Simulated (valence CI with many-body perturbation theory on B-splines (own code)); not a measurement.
**Energy levels of Es⁹⁴⁺**

Calculated by configuration interaction combined with many-body perturbation theory (CI+MBPT): three valence electrons over a frozen Dirac-Fock core [He], radial functions for each j: 11 s, 11 p, 10 d, 8 f, 5 g, 2 h, with the one-electron correlation potential Σ1, the two-electron term Σ2, the three-electron term Σ3, Breit, model QED; selected CI, second order for the rest, scaled by the run's own slope (own B-spline code, finite nucleus).

No measured spectrum was set against this ion. As an estimate, large intervals hold to a few tenths of a per cent, small ones and those within an open d or f shell to about a per cent.

Levels 1 to 45 of 195, with energies above the lowest level, (2s^2 2p1/2) J=1/2. "Leading %" is the weight of the configuration and term that name the level; weights of strongly mixed levels are sums over their largest components and can fall short. In the jj column 3d3/2^4 stands for four electrons in 3d with j = 3/2. Lifetimes count E1, E2, E3, M1 and M2 decay at the calculated energies, and are blank where another channel may lead or the interval is too uncertain; long ones can be off by a factor of two.

```tsv
No.	Configuration	Term	J	E (eV)	Leading %	Lifetime	Second component	Leading jj
1	2s²2p	²P°	1/2	0	100			2s^2 2p1/2 (100 %)
2	2s2p²	⁴P	1/2	463	46	17.7 ps	33 % 2s2p² ²S	2s 2p1/2^2 (100 %)
3	2s²2p	²P°	3/2	5901	99	460 fs		2s^2 2p3/2 (99 %)
4	2s2p²	⁴P	3/2	6227	89	278 fs	8 % 2s2p² ²D	2s 2p1/2 2p3/2 (100 %)
5	2s2p²	²D	5/2	6268	66	24.2 ps	34 % 2s2p² ⁴P	2s 2p1/2 2p3/2 (100 %)
6	2s2p²	²D	3/2	6388	60	3.69 fs	40 % 2s2p² ²P	2s 2p1/2 2p3/2 (100 %)
7	2s2p²	²P	1/2	6390	67	3.52 fs	33 % 2s2p² ⁴P	2s 2p1/2 2p3/2 (100 %)
8	2p³	²P°	3/2	6858	50	4.91 fs	27 % 2p³ ²D°	2p1/2^2 2p3/2 (99 %)
9	2s2p²	⁴P	5/2	12148	66	15.0 fs	34 % 2s2p² ²D	2s 2p3/2^2 (100 %)
10	2s2p²	²S	1/2	12316	67	4.58 fs	21 % 2s2p² ⁴P	2s 2p3/2^2 (100 %)
11	2s2p²	²P	3/2	12317	57	2.37 fs	33 % 2s2p² ²D	2s 2p3/2^2 (100 %)
12	2p³	⁴S°	3/2	12678	56	2.41 fs	44 % 2p³ ²D°	2p1/2 2p3/2^2 (100 %)
13	2p³	²D°	5/2	12696	100	2.47 fs		2p1/2 2p3/2^2 (100 %)
14	2p³	²P°	1/2	12790	100	2.34 fs		2p1/2 2p3/2^2 (100 %)
15	2p³	²P°	3/2	18653	50	1.61 fs	28 % 2p³ ²D°	2p3/2^3 (100 %)
16	2s²3s	²S	1/2	21851	98	731 as		2s^2 3s (98 %)
17	2s²3p	²P°	1/2	21996	97	18.8 fs		2s^2 3p1/2 (97 %)
18	2s2p3s	⁴P°	1/2	22159	86	805 as	13 % 2s2p3s ²P°	2s 2p1/2 3s (99 %)
19	2s2p3s	⁴P°	3/2	22193	57	739 as	43 % 2s2p3s ²P°	2s 2p1/2 3s (100 %)
20	2s2p3s	²P°	1/2	22249	96	868 as		2s 2p1/2 3s (99 %)
21	2s2p3p	⁴D	1/2	22279	72	1.24 fs	22 % 2s2p3p ²P	2s 2p1/2 3p1/2 (100 %)
22	2s2p3p	⁴D	3/2	22311	38	495 as	36 % 2s2p3p ²D	2s 2p1/2 3p1/2 (100 %)
23	2s2p3p	⁴P	1/2	22397	44	836 as	32 % 2s2p3p ²S	2s 2p1/2 3p1/2 (99 %)
24	2p²3s	⁴P	1/2	22697	44	894 as	32 % 2p²3s ²S	2p1/2^2 3s (98 %)
25	2p²3p	²P°	1/2	22804	47	322 as	37 % 2p²3p ⁴D°	2p1/2^2 3p1/2 (98 %)
26	2s²3p	²P°	3/2	23739	99	13.1 fs		2s^2 3p3/2 (99 %)
27	2s²3d	²D	3/2	23818	98	152 as		2s^2 3d3/2 (98 %)
28	2s2p3p	⁴P	3/2	24045	32	2.20 fs	26 % 2s2p3p ⁴D	2s 2p1/2 3p3/2 (100 %)
29	2s2p3p	²D	5/2	24081	43	11.0 fs	40 % 2s2p3p ⁴D	2s 2p1/2 3p3/2 (99 %)
30	2s2p3p	²D	3/2	24091	42	1.01 fs	26 % 2s2p3p ²P	2s 2p1/2 3p3/2 (100 %)
31	2s2p3p	²P	1/2	24095	45	607 as	21 % 2s2p3p ²S	2s 2p1/2 3p3/2 (100 %)
32	2s2p3d	⁴F°	3/2	24111	66	552 as	14 % 2s2p3d ²D°	2s 2p1/2 3d3/2 (100 %)
33	2s2p3d	²F°	5/2	24148	38	1.01 fs	36 % 2s2p3d ⁴F°	2s 2p1/2 3d3/2 (100 %)
34	2s2p3d	²P°	3/2	24168	30	133 as	26 % 2s2p3d ²D°	2s 2p1/2 3d3/2 (100 %)
35	2s2p3d	⁴D°	1/2	24174	51	124 as	43 % 2s2p3d ²P°	2s 2p1/2 3d3/2 (100 %)
36	2s²3d	²D	5/2	24227	98	188 as		2s^2 3d5/2 (98 %)
37	2s2p3d	⁴P°	5/2	24525	32	188 as	31 % 2s2p3d ⁴D°	2s 2p1/2 3d5/2 (100 %)
38	2p²3p	²P°	3/2	24554	21	403 as	12 % 2p²3p ⁴D°	2p1/2^2 3p3/2 (65 %)
39	2s2p3d	²F°	7/2	24561	43	190 as	34 % 2s2p3d ⁴F°	2s 2p1/2 3d5/2 (100 %)
40	2s2p3d	²F°	5/2	24576	43	188 as	28 % 2s2p3d ²D°	2s 2p1/2 3d5/2 (100 %)
41	2s2p3d	²D°	3/2	24595	19	255 as	19 % 2s2p3d ²P°	2s 2p1/2 3d5/2 (65 %)
42	2p²3d	²D	3/2	24629	44	956 as	31 % 2p²3d ⁴F	2p1/2^2 3d3/2 (99 %)
43	2p²3d	²D	5/2	25046	38	189 as	17 % 2p²3d ⁴D	2p1/2^2 3d5/2 (99 %)
44	2s2p3s	⁴P°	5/2	28082	100	1.12 fs		2s 2p3/2 3s (100 %)
45	2s2p3s	²P°	3/2	28127	74	629 as	26 % 2s2p3s ⁴P°	2s 2p3/2 3s (100 %)
```

The ionisation energy to 2s² ¹S0 of the next ion comes out as 38092 eV (NIST: 38100 ± 400 eV (theoretical)). All 195 levels together are meant to be complete up to 34275 eV.

A run of the calculation behind this took 1.7 min of wall time on one thread of Arm Neoverse V2. The host was shared, so the time is rough.
